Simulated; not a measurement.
Input:

Input:
```yaml
crystal:
  periodic: [false, false, false]
  atoms:
    - {symbol: As, position_ang: [-0.00000000, -0.00000000, -0.04516217]}
    - {symbol: H, position_ang: [0.00000000, 0.00000000, 1.49035146]}
basis:
  gaussian:
    orbitals: def2-TZVP
hamiltonian:
  xc: {name: HF}
magnetization: {spin_polarized: true, initial_magnetization: 2}
relax: {f_tol: 0.003, max_steps: 100}
```

**Question.** What final total energy does it print?

**Answer.** -2234.76404 Eh (HF/def2-TZVP). The basis has 54 functions.
